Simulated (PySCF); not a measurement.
**Rg(107+) (roentgenium, charge +107): Hartree-Fock from Schrödinger to Dirac-Coulomb-Breit**

Occupied: 1s1/2, 2s1/2. Hartree-Fock calculated with PySCF 2.14 in an uncontracted even-tempered set (17 s from 43 bohr⁻², ratio 2.3; 16 p from 51 bohr⁻², ratio 2.3), Gaussian nucleus throughout. NR is non-relativistic, sf-X2C the spin-free one-electron X2C Hamiltonian, X2C adds the bare one-electron spin-orbit term, X2C-SNSO screens it by Boettger's factors, DC is four-component Dirac-Coulomb, and the Gaunt and Breit terms are added at first order (total energies over the DC spinors, levels after relaxing the spinors in that mean field). QED terms are absent. Levels marked empty are virtual spinors of this ion.

```json
{"Hamiltonian": "NR", "E (hartree)": "-15224.7693", "E − E(DC) (hartree)": "4025.2212", "CPU seconds": "0.37"}
{"Hamiltonian": "sf-X2C", "E (hartree)": "-19229.4667", "E − E(DC) (hartree)": "20.5238", "CPU seconds": "0.23"}
{"Hamiltonian": "X2C", "E (hartree)": "-19229.4667", "E − E(DC) (hartree)": "20.5238", "CPU seconds": "0.23"}
{"Hamiltonian": "X2C-SNSO", "E (hartree)": "-19229.4667", "E − E(DC) (hartree)": "20.5238", "CPU seconds": "0.23"}
{"Hamiltonian": "DC", "E (hartree)": "-19249.9905", "E − E(DC) (hartree)": "0.0000", "CPU seconds": "4.1"}
{"Hamiltonian": "DC+Gaunt", "E (hartree)": "-19219.5459", "E − E(DC) (hartree)": "30.4447", "CPU seconds": "6.7"}
{"Hamiltonian": "DC+Breit", "E (hartree)": "-19220.3229", "E − E(DC) (hartree)": "29.6676", "CPU seconds": "58"}
```

```tsv
level (eV)	NR	sf-X2C	X2C	X2C-SNSO	DC	DC+Gaunt	DC+Breit
1s1/2	-164532.1	-204894.1	-204894.1	-204894.1	-205367.8	-204647.9	-204658.1
2s1/2	-40261.3	-53045.6	-53045.6	-53045.6	-53123.6	-53023.1	-53033.5
2p1/2 (empty)	-39626.8	-43541.5	-52284.3	-52033.5	-52161.0	-51985.3	-52002.1
2p3/2 (empty)	-39626.8	-43541.5	-41093.2	-41131.7	-41145.2	-41073.0	-41091.1
3s1/2 (empty)	-17563.4	-21796.3	-21796.3	-21796.3	-21817.3	-21790.6	-21794.9
```

```tsv
interval (eV)	X2C	X2C-SNSO	DC	DC+Gaunt	DC+Breit
2p3/2 − 2p1/2	11190	10900	11020	10910	10910
```

Weight of the small component: 1s1/2 0.202, 2s1/2 0.0521, 2p1/2 0.0521, 2p3/2 0.0409, 3s1/2 0.0213.

The whole ladder took 71 s of wall time on 1 thread of Neoverse-V2 (shared host), launched as `OMP_NUM_THREADS=1 python relrun3.py TASK.json OUT` (a driver that calls PySCF for each Hamiltonian).
